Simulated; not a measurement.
Effect of the nuclear size on the dubnium ion Db+, [Rn] 5f14 6d2 7s2. All-electron calculation, Dirac Kohn-Sham, exchange-only LDA, spin-unpolarised, spherical densities, finite nucleus; open shells fill j = l - 1/2 first; Fermi nuclear charge, rms radius 5.96 fm. Program: a radial shooting solver on a logarithmic mesh with Libxc functionals. The rms radius is varied about that value; shifts are against it.

\begin{tabular}{lrrrrrrrrr}
rms radius (fm) & total energy shift (eV) & density at nucleus (e/bohr^3) & 1s1/2 shift (meV) & 2s1/2 shift (meV) & 6s1/2 shift (meV) & 6p1/2 shift (meV) & 7s1/2 shift (meV) & 6d3/2 shift (meV) & 7p1/2 (empty) shift (meV) \\ \hline
5.1494 & -336 & 2.095e+07 & -124000 & -24200 & -93.9 & -4.33 & -8.50 & 5.52 & 1.49 \\
5.3818 & -241 & 2.024e+07 & -88800 & -17400 & -67.3 & -3.11 & -6.09 & 3.95 & 1.07 \\
5.9599 & 0 & 1.869e+07 & 0.000 & 0.000 & 0.000 & 0.000 & 0.000 & 0.000 & 0.000 \\
6.1685 & 88.2 & 1.82e+07 & 32500 & 6350 & 24.6 & 1.15 & 2.23 & -1.45 & -0.390 \\
6.5618 & 256 & 1.733e+07 & 94500 & 18500 & 71.5 & 3.36 & 6.47 & -4.21 & -1.13 \\
\end{tabular}

Slopes of the eigenvalues against <r^2> in GHz/fm^2, as finite differences over the two radii next to the reference (eigenvalue slopes, not the field-shift constants of lines): 1s1/2 3230000, 2s1/2 631000, 6s1/2 2450, 6p1/2 114, 7s1/2 221, 6d3/2 -144, 7p1/2 (empty) -38.8.

Timing: 5 timed runs behind this took 0.21 s of wall time each, on one thread (processor not recorded).
